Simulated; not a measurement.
Electron density at the nucleus (e/bohr^3) across the periodic table, ions of charge +4 in their NIST ground configurations, period by period with the f blocks last; some elements are not shown. All-electron calculation, Dirac Kohn-Sham, BLYP, spin-unpolarised, spherical densities, finite nucleus; open shells fill j = l - 1/2 first; Fermi nuclear charge, rms radius of each element as measured or else 0.836 A^(1/3) + 0.57 fm. Program: a radial shooting solver on a logarithmic mesh with Libxc functionals.

C 126  N 212  O 332  F 478  Ne 663
Mg 1.17e+03  Al 1.51e+03  Si 1.9e+03  P 2.39e+03  S 2.96e+03  Cl 3.61e+03  Ar 4.35e+03
K 5.2e+03  Ca 6.17e+03  Sc 7.27e+03  Ti 8.5e+03  V 9.89e+03  Cr 1.14e+04  Mn 1.32e+04  Fe 1.51e+04  Co 1.72e+04  Ni 1.96e+04  Cu 2.22e+04  Zn 2.51e+04  Ga 2.82e+04  Ge 3.17e+04  As 3.56e+04  Se 3.98e+04  Br 4.44e+04  Kr 4.95e+04
Rb 5.5e+04  Sr 6.1e+04  Zr 7.48e+04  Nb 8.25e+04  Mo 9.09e+04  Tc 1e+05  Ru 1.1e+05  Rh 1.21e+05  Pd 1.33e+05  Ag 1.46e+05  Cd 1.6e+05  In 1.75e+05  Sn 1.91e+05  Sb 2.09e+05  Te 2.28e+05  I 2.49e+05  Xe 2.72e+05
Cs 2.96e+05  Ba 3.23e+05  Lu 1.11e+06  Hf 1.21e+06  Ta 1.31e+06  W 1.42e+06  Re 1.55e+06  Os 1.68e+06  Ir 1.82e+06  Pt 1.98e+06  Au 2.14e+06  Hg 2.32e+06  Tl 2.52e+06  Pb 2.74e+06  Bi 2.97e+06  Po 3.22e+06  At 3.5e+06  Rn 3.76e+06
Fr 4.09e+06  Ra 4.44e+06  Lr 1.57e+07  Rf 1.72e+07  Db 1.88e+07  Sg 2.05e+07  Bh 2.24e+07  Hs 2.46e+07
La 3.52e+05  Ce 3.83e+05  Pr 4.17e+05  Nd 4.54e+05  Pm 4.93e+05  Sm 5.33e+05  Eu 5.79e+05  Gd 6.29e+05  Tb 6.87e+05  Dy 7.41e+05  Ho 8.06e+05  Er 8.73e+05  Tm 9.5e+05  Yb 1.03e+06
Ac 4.85e+06  Th 5.22e+06  Pa 5.73e+06  U 6.14e+06  Np 6.76e+06  Pu 7.25e+06  Am 7.89e+06  Cm 8.67e+06  Bk 9.46e+06  Cf 1.03e+07  Es 1.12e+07  Fm 1.22e+07  Md 1.33e+07  No 1.45e+07

Timing: 101 timed runs behind this took 0.04 to 5.1 s of wall time each (median 0.18 s), on one thread (processor not recorded).
